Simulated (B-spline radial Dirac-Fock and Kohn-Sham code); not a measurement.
**Energy-loss ionisation edge O3 (5p3/2) of Th**

System: the Th atom, [Rn] 6d2 7s2. Model: the first Born approximation with generalised oscillator strengths from a Dirac-Hartree-Slater potential (longitudinal and transverse terms; continuum final states only, so no white lines or fine structure). Program: a radial finite-basis atomic code. The edge is taken at 182.0 eV (tabulated value).

Edge shape dσ/dE in barn per eV:

| E − edge (eV) | 60 kV, 50 mrad | 80 kV, 5 mrad | 120 kV, 5 mrad |
| --- | --- | --- | --- |
| 1 | 241 | 56.3 | 52.6 |
| 3 | 253 | 54.0 | 50.6 |
| 6 | 272 | 51.4 | 48.4 |
| 10 | 280 | 48.5 | 45.8 |
| 15 | 267 | 45.0 | 42.6 |
| 20 | 247 | 41.6 | 39.5 |
| 30 | 215 | 35.3 | 33.6 |
| 40 | 191 | 30.1 | 28.8 |
| 50 | 172 | 26.0 | 25.0 |
| 65 | 147 | 21.4 | 20.8 |
| 80 | 124 | 17.9 | 17.5 |
| 100 | 97.9 | 14.4 | 14.2 |
| 125 | 72.2 | 11.2 | 11.2 |
| 150 | 54.2 | 8.94 | 9.08 |
| 200 | 33.3 | 5.91 | 6.17 |
| 250 | 22.9 | 4.06 | 4.36 |
| 300 | 17.1 | 2.88 | 3.17 |

For the first setting the maximum lies 10 eV above the edge. The intensity 300 eV above the edge is 6.1 % of the maximum.

Values without a named source are computed, but for edge energies of neutral atoms, which are taken from tables.
